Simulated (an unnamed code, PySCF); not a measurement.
System: hydrogen bromide with 1 H2O, sum formula H$_{3}$OBr, charge 0, multiplicity 1. 
Structure (B3LYP-D3(BJ)/def2-TZVP (unnamed code) minimum search):
```
O
H 1 0.9639
H 1 0.9639 2 106.03
H 1 1.8713 2 111.85 3 122.18
Br 4 1.4479 2 155.96 1 171.84
```
Charge 0, spin multiplicity 1.

Dipole moments at this geometry, in debye (magnitudes).

| level | program | dipole (D) |
|---|---|---|
| BLYP/def2-TZVPD | unnamed code | 3.50 |
| M06-L/def2-TZVPD | PySCF | ___ |
| MN15/def2-TZVPD | PySCF | 3.59 |
| LC-wPBE/def2-TZVPD | unnamed code | 3.60 |
| CCSD(T)/aug-cc-pVDZ | unnamed code | ___ |

Task: Fill in the missing entries.

Result: 
- M06-L/def2-TZVPD, dipole (D): 3.48
- CCSD(T)/aug-cc-pVDZ, dipole (D): 3.44
